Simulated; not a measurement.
Harmonic frequencies (cm⁻¹) at PBE0-D4/def2-TZVP from the program: 95, 204, 271, 363, 423, 623, 738, 796, 853, 954, 1009, 1022, 1048, 1060, 1172, 1254, 1265, 1270, 1384, 1459, 1486, 2604, 3015, 3059, 3130, 3209, 3850.

Each molecule was computed in one conformer, which needn't be the lowest.

(1) Which molecule is it?
A. `OCBCF`
B. `CB(F)CO`
C. `BC(F)CO`
D. `BC(O)CF`

Results:

(1) A.

Wall-clock times of runs on species here: PBE0-D4/def2-TZVP vibrational analysis (4 runs), 79 s to 3.1 min each. They ran on 4 threads of various Arm Neoverse and Intel Xeon processors. Shared hosts; development build.
